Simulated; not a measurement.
`C#[C][AlH][OH]` + `CS[SiH](C)S` → `C[SiH](S)[AlH][OH]` + `C#CSC`  (formal exchange of groups at the Al–C bond)

Isolated molecules relaxed with PBE0-D4/def2-TZVP; ΔE leaves out vibrations. CCSD(T)/CBS adds triple-zeta CCSD(T) − MP2 to the extrapolated MP2 energy (def2 sets, frozen cores). DFT in def2-TZVPP. One conformer a species, not always the lowest. Close contacts that the SMILES don't draw, and that count in the energies: Al···S 2.63 Å in `C[SiH](S)[AlH][OH]`.

```json
{"species": "`C#[C][AlH][OH]`", "ωB97M-V energy (Eh)": "-395.67152"}
{"species": "`CS[SiH](C)S`", "ωB97M-V energy (Eh)": "-1166.92574"}
{"species": "`C[SiH](S)[AlH][OH]`", "ωB97M-V energy (Eh)": "-1047.71296"}
{"species": "`C#CSC`", "ωB97M-V energy (Eh)": "-514.81987"}
```

Problem. Work out ΔE.

Solution. ΔE = (-1047.71296) + (-514.81987) − (-395.67152) − (-1166.92574) = 0.06443 Eh = +40.4 kcal/mol. CCSD(T)/CBS gives +41.1 kcal/mol.

Largest T1 diagnostic among the species: 0.014.

In def2-TZVPP, CCSD(T) changes the Hartree–Fock value by −6.2 kcal/mol (the triples alone add −1.1 kcal/mol) and MP2 changes it by −4.6 kcal/mol. The D4 term adds +0.8 kcal/mol with B3LYP and +0.5 kcal/mol with PBE0; it sums over pairs of atoms, weighted by their polarisabilities, and B3LYP, whose exchange is more repulsive, gets the larger term.

B3LYP here is the variant with VWN-RPA as its local correlation; programs differ in this.

Wall-clock times of runs on species here (7 to 13 atoms): PBE0-D4/def2-TZVPP single point (4 runs), 2.4 to 4.8 s each; wB97M-V/def2-TZVPP single point (4 runs), 10 to 17 s each; PBE0-D4/def2-TZVP relaxation (4 runs), 19 to 50 s each; CCSD(T)/def2-TZVPP single point (4 runs), 39 s to 4.7 min each. They ran on 2 to 4 threads of various Arm Neoverse and Intel Xeon processors. The hosts were shared, and the program was a development build.
